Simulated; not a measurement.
The same ligand exchange along the group Mg, Zn, Cd.

Isolated molecules relaxed with PBE0-D4/def2-TZVP; ΔE leaves out vibrations. CCSD(T)/CBS is the MP2 limit (def2-TZVPP, def2-QZVPP) plus CCSD(T) − MP2 in def2-TZVPP, frozen cores. def2 core potentials past Kr. For Cd, Mg outer-core shells are correlated without core-valence functions, which leaves a few kJ/mol of doubt a bond. Scalar relativity is left out up to krypton. One conformer a species, not always the lowest.

| reaction | HF/CBS(def2) (kJ/mol) |
| --- | --- |
| `[SiH3][O][Mg][O][SiH3]` + `B[Si](O)(F)Cl` → `B[Si](F)(Cl)O[SiH3]` + `[OH][Mg][O][SiH3]` | 19 |
| `[SiH3][O][Zn][O][SiH3]` + `B[Si](O)(F)Cl` → `B[Si](F)(Cl)O[SiH3]` + `[OH][Zn][O][SiH3]` | 9 |
| `[SiH3][O][Cd][O][SiH3]` + `B[Si](O)(F)Cl` → `B[Si](F)(Cl)O[SiH3]` + `[OH][Cd][O][SiH3]` | 7 |

(1) Give the CCSD(T)/CBS values in the same order. (Best estimate.)

Largest T1 diagnostic: 0.016, for `[OH][Zn][O][SiH3]`.

Answers

(1) Computed: 21, 3, 1 kJ/mol.

Wall times of runs on species here: CCSD(T)/def2-TZVPP single point (6 runs), 8 s to 5.9 min each. They ran on 2 to 4 threads of various AMD EPYC and Arm Neoverse processors, plus one NVIDIA H100 GPU for one of the runs. Shared hosts and GPUs; development build.
